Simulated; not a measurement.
Reactions of B$_{2}$FH$_{5}$Si, SMILES `BB[SiH2]F`.

Isolated molecules relaxed with PBE0-D4/def2-TZVP; ΔE leaves out vibrations. CCSD(T)/CBS adds triple-zeta CCSD(T) − MP2 to the extrapolated MP2 energy (def2 sets, frozen cores). This one scheme is used for every species. DFT in def2-TZVPP. For Ge outer-core shells are correlated without core-valence functions, which leaves a few kJ/mol of doubt a bond. Scalar relativity is left out up to krypton. One conformer a species, not always the lowest. Close contacts that the SMILES don't draw, and that count in the energies: H···B 1.34 Å in `BB[SiH2]O`.

| reaction | B2PLYP (kJ/mol) | HF/CBS(def2) (kJ/mol) | ωB97M-V (kJ/mol) | CCSD(T)/CBS(def2) (kJ/mol) |
| --- | --- | --- | --- | --- |
| `BB[SiH2]F` + `BCC[SiH3]` → `BCB` + `F[SiH2]BC[SiH3]` | -85 | -85 | -88 | -86 |
| `BB[SiH2]F` + `CC` → `BBCC` + `F[SiH3]` | 1 | -6 | -1 | 0 |
| `BB[SiH2]F` + `CS[SiH2]O` → `BO[SiH2]SC` + `B[SiH2]F` | -119 | -136 | -116 | -119 |
| `BB[SiH2]F` + `C[SiH2]N` → `C[SiH2]N[SiH2]F` + `BB` | -89 | -104 | -91 | -90 |
| `BB[SiH2]F` + `[SiH3]N[SiH3]` → `F[SiH2]N([SiH3])[SiH3]` + `BB` | -81 | -92 | -86 | -87 |
| `BB[SiH2]F` + NH₃ → `BBN` + `F[SiH3]` | -134 | -142 | -131 | -128 |
| `BB[SiH2]F` + `O[SiH2][SiH2]F` → `BB[SiH2]O` + `F[SiH2][SiH2]F` | 1 | 71 | -12 | -13 |
| `BB[SiH2]F` + `[OH][AlH2]` → `BB[O][AlH2]` + `F[SiH3]` | -130 | -151 | -124 | -124 |
| `BB[SiH2]F` + `[NH2][GeH3]` → `F[SiH2][GeH3]` + `BBN` | -144 | -136 | -144 | -142 |
| `BB[SiH2]F` + `OCF` → `FCO[SiH2]F` + `BB` | -111 | -134 | -110 | -109 |

Largest T1 diagnostic: 0.014, for `BB[O][AlH2]`.

Wall-clock times of runs on species here (4 to 13 atoms): PBE0-D4/def2-TZVPP single point (26 runs), 0.46 to 6 s each; wB97M-V/def2-TZVPP single point (26 runs), 1.9 to 21 s each; PBE0-D4/def2-TZVP relaxation (26 runs), 2.4 s to 2.8 min each; PBE0-D4/def2-TZVP vibrational analysis (20 runs), 7.5 s to 3.6 min each. They ran on 2 to 4 threads of various AMD EPYC, Arm Neoverse and Intel Xeon processors (where recorded). Some hosts were shared, so the times are rough. The program was a development build.
